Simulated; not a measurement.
Reactions of C4H8O, SMILES `OCC1CC1`.

Program: an electronic-structure code. Geometries: PBE0-D4/def2-TZVP. ΔE: electronic, gas phase. CCSD(T)/CBS adds triple-zeta CCSD(T) − MP2 to the extrapolated MP2 energy (def2 sets, frozen cores). This one scheme is used for every species. DFT in def2-TZVPP. Each species was taken in one conformer, which may not be the lowest.

```json
{"reaction": "`OCC1CC1` + H₂ → `C1CC1` + CH₃OH", "CCSD(T)/CBS(def2) (kcal/mol)": "?"}
{"reaction": "`OCC1CC1` + `N[SiH3]` → `OCN[SiH3]` + `C1CC1`", "CCSD(T)/CBS(def2) (kcal/mol)": "5.6"}
{"reaction": "`OCC1CC1` + `N=C=O` → `O=C=NCO` + `C1CC1`", "CCSD(T)/CBS(def2) (kcal/mol)": "6.5"}
{"reaction": "`OCC1CC1` + `C[SiH3]` → `C[SiH2]C1CC1` + CH₃OH", "CCSD(T)/CBS(def2) (kcal/mol)": "-5.0"}
{"reaction": "`OCC1CC1` + H–F → `FCC1CC1` + H₂O", "CCSD(T)/CBS(def2) (kcal/mol)": "-0.7"}
```

Fill in the missing values. (Best estimate.)

The calculation gave: `OCC1CC1` + H₂ → `C1CC1` + CH₃OH: -8.5 kcal/mol.

Largest T1 diagnostic: 0.018, for `N=C=O`.

Wall times of runs on species here: PBE0-D4/def2-TZVP vibrational analysis (11 runs), 0.15 s to 2.7 min each. They ran on 2 to 4 threads of Arm Neoverse V1 or Arm Neoverse V2 (where recorded). Some shared hosts; development build.
